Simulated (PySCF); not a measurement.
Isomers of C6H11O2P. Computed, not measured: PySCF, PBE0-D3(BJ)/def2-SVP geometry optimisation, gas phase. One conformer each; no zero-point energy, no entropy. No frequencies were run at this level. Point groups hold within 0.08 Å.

Question: Rank from lowest to highest electronic energy at this level (kJ/mol).
A. `[CH3:1][P@@:2](=[O:3])([OH:4])[C:5]1=[CH:6][CH2:7][CH2:8][CH2:9]1` with C1–P2–O4–H -155°, C1–P2–C5–C6 -100°, C5–C6–C7–C8 -14°, C6–C7–C8–C9 23°, C7–C8–C9–C5 -23°, P2–C5–C9–C8 -171°
B. `[O:1]=[P:2]([OH:3])([CH:4]1[CH2:5][CH2:6]1)[CH:7]1[CH2:8][CH2:9]1` with O1–P2–O3–H -26°, O1–P2–C4–C5 -40°, O1–P2–C7–C8 -30°
C. `[CH3:1][P:2]1(=[O:3])[CH2:4][CH2:5][C:6](=[O:7])[CH2:8][CH2:9]1` with C1–P2–C4–C5 -171°, P2–C4–C5–C6 59°, C4–C5–C6–O7 126°, C5–C6–C8–C9 55°

Answer: A (0.0), C (6.0), B (110.9).

As drawn, the lowest has a C=C bond outside aromatic rings, which the highest lacks; the highest has a three-membered ring, which the lowest lacks. Neighbours about 10 kJ/mol apart or less (C[P@@](=O)(O)C1=CCCC1 and CP1(=O)CCC(=O)CC1) can change places with a better method, another conformer or zero-point energy.

```csv
SMILES,E (Eh),E rel (kJ/mol),dipole (D),point group,"A, B, C (MHz)"
C[P@@](=O)(O)C1=CCCC1,-726.15985,0.0,3.13,C1,"2617, 915.6, 837.9"
CP1(=O)CCC(=O)CC1,-726.15755,6.0,3.64,Cs,"2657, 994.0, 917.4"
O=P(O)(C1CC1)C1CC1,-726.11762,110.9,2.61,C1,"2612, 975.5, 910.6"
```

Question: How do the relative energies change in single points at PBE0/pcSseg-1 (no added dispersion term) on the same geometries?

Answer: 
```csv
SMILES,PBE0-D3(BJ)/def2-SVP (kJ/mol),PBE0/pcSseg-1 (kJ/mol),shift
C[P@@](=O)(O)C1=CCCC1,0.0,0.0,0.0
CP1(=O)CCC(=O)CC1,6.0,14.0,+8.0
O=P(O)(C1CC1)C1CC1,110.9,116.7,+5.8
```

Each column counts from its own lowest isomer. The order is unchanged; the largest shift is 8.0 kJ/mol.

Wall times with 20 atoms in the input: PBE0/pcSseg-1 NMR shielding (3 runs), 24 to 48 s each; PBE0-D3(BJ)/def2-SVP geometry optimisation (3 runs), 91 s to 4.5 min each. They ran on one thread of AMD EPYC 9R45 or Arm Neoverse V1. This isn't a like-for-like benchmark. The hosts were shared with other jobs.
